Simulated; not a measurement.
One start relaxed at several levels (unnamed code in def2-TZVP; the program runs unrestricted): [trisilane]+, multiplicity 4.

```xyz
11

Si     1.8619     0.7277    -0.0636
Si     0.1998    -0.8779    -0.0911
Si    -1.9458    -0.0680     0.1467
H      3.1915     0.1761    -0.1669
H      1.6268     1.7011    -1.1402
H      1.8104     1.4802     1.2082
H      0.4345    -1.9009     0.9243
H      0.2751    -1.6854    -1.3159
H     -2.2633     0.8866    -0.9523
H     -2.1355     0.6588     1.4014
H     -3.0553    -1.0984     0.0495
```
Charge +1, spin multiplicity 4.

Bonds are judged by distance (1.2 times the sum of covalent radii, 1.32 for bridging hydrogen, 1.5 where pieces are held stiffly; atoms across a flat four-ring of two O, N, S or halogen bridges, and doubly bridged s-block atoms, are not joined).

The multiplicity alone is fixed; the levels may sit in different spatial states.

```csv
level,first stationary point,lowering from it (kcal/mol),final structure,point group,Si–H bonds (Å),lowest mode (cm⁻¹),"rough cost (core-s, shared machine)"
PBE,minimum of the loosely bound pieces,0.0,"complex of H3Si + H3Si + H2Si (closest contact Si···Si 2.9 Å, total charge +1)",C2v,1.486 to 1.501,36,200
r2SCAN,minimum of the loosely bound pieces,0.0,"complex of H3Si + H3Si + H2Si (closest contact Si···Si 2.9 Å, total charge +1)",C2v,1.475 to 1.487,44,500
B3LYP (VWN5),minimum of the loosely bound pieces,0.0,"complex of H3Si + H3Si + H2Si (closest contact Si···Si 3.0 Å, total charge +1)",C2v,1.473 to 1.485,40,400
PBE0,minimum of the loosely bound pieces,0.0,"complex of H3Si + H3Si + H2Si (closest contact Si···Si 2.9 Å, total charge +1)",C2v,1.477 to 1.489,46,400
```

Which piece holds the charge and spin is not read from the run. Distances between the pieces and their soft modes are only loosely converged.
PBE: At this level the state lies 76.0 kcal/mol above the end found at multiplicity 2.
PBE, r2SCAN, PBE0: At the end point <S²> = 3.76.
r2SCAN: At this level the state lies 74.5 kcal/mol above the end found at multiplicity 2.
B3LYP (VWN5): At this level the state lies 75.7 kcal/mol above the end found at multiplicity 2.
B3LYP (VWN5): At the end point <S²> = 3.75.
PBE0: At this level the state lies 76.8 kcal/mol above the end found at multiplicity 2.
